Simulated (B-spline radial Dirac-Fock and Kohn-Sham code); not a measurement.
## X-ray scattering factor of Md²⁴⁺

System: Md²⁴⁺ in the configuration [Xe] 4f14 5d9.

The computed values come from a radial finite-basis atomic code: configuration-average Dirac-Fock orbitals. f₀ is the Fourier transform of the spherical electron density, S the Waller-Hartree incoherent function, and s = sin θ/λ.

| s (Å⁻¹) | f₀ | S |
| --- | --- | --- |
| 0 | 77.000 | 0.000 |
| 0.09 | 76.338 | 0.537 |
| 0.11 | 76.015 | 0.795 |
| 0.14 | 75.417 | 1.268 |
| 0.17 | 74.689 | 1.835 |
| 0.21 | 73.528 | 2.717 |
| 0.26 | 71.803 | 3.982 |
| 0.32 | 69.396 | 5.666 |
| 0.4 | 65.765 | 8.055 |
| 0.49 | 61.357 | 10.778 |
| 0.61 | 55.412 | 14.311 |
| 0.75 | 48.976 | 18.252 |
| 0.93 | 42.055 | 23.051 |
| 1.15 | 35.618 | 28.334 |
| 1.42 | 29.713 | 33.659 |
| 1.76 | 23.932 | 38.903 |
| 2.17 | 18.821 | 44.114 |
| 2.69 | 14.998 | 49.767 |
| 3.33 | 12.492 | 55.388 |
| 4.11 | 10.119 | 60.202 |
| 5.09 | 7.549 | 64.131 |
| 6.29 | 5.661 | 67.368 |
| 7.78 | 4.610 | 70.053 |

f₀ starts at the number of electrons, 77, and has fallen to half at s ≈ 1.05 Å⁻¹. The sum of ⟨r²⟩ over the electrons is 11.18 bohr².
